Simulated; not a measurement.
Reactions of C$_{3}$H$_{4}$O$_{2}$, SMILES `OC#CCO`.

Isolated molecules relaxed with PBE0-D4/def2-TZVP; ΔE leaves out vibrations. CCSD(T)/CBS adds triple-zeta CCSD(T) − MP2 to the extrapolated MP2 energy (def2 sets, frozen cores). This one scheme is used for every species, atoms too. Functionals use def2-TZVPP. No spin–orbit coupling; open shells (•) take unrestricted orbitals. Spin–orbit coupling would lower the free atoms: a little for C, O. Each species was taken in one conformer, which may not be the lowest.

```
                             reaction  PBE-D4 (kJ/mol)  B97M-V (kJ/mol)  r2SCAN-D4 (kJ/mol)  CCSD(T)/CBS(def2) (kJ/mol)
                `OC#CCO` → `O=CC1CO1`              -92             -100                 -94                         -77
      `OC#CCO` + H₂S → `OCC#CS` + H₂O              -56              -56                 -57                         -64
        `OC#CCO` + H₂ → `C#CCO` + H₂O              -96             -109                -104                        -125
`OC#CCO` + SiH₄ → `OC#CC[SiH3]` + H₂O              -81              -80                 -83                         -91
        `OC#CCO` → 3 C• + 4 H• + 2 O•             3890             3726                3747                        3732
                 `OC#CCO` → `C=COC=O`             -173             -179                -178                        -162
     `OC#CCO` + NH₃ → `NC#CO` + CH₃OH               44               52                  49                          55
```

Largest T1 diagnostic: 0.015, for `C=COC=O`.

Wall-clock times of runs on species here (2 to 11 atoms): PBE-D4/def2-TZVPP single point (13 runs), 0.1 to 3.4 s each; r2SCAN-D4/def2-TZVPP single point (13 runs), 0.2 to 6.5 s each; PBE0-D4/def2-TZVP relaxation (13 runs), 0.15 to 45 s each; PBE0-D4/def2-TZVP vibrational analysis (13 runs), 0.15 s to 2.9 min each. They ran on 2 to 4 threads of various AMD EPYC, Arm Neoverse and Intel Xeon processors (where recorded). Some hosts were shared, and the program was a development build.
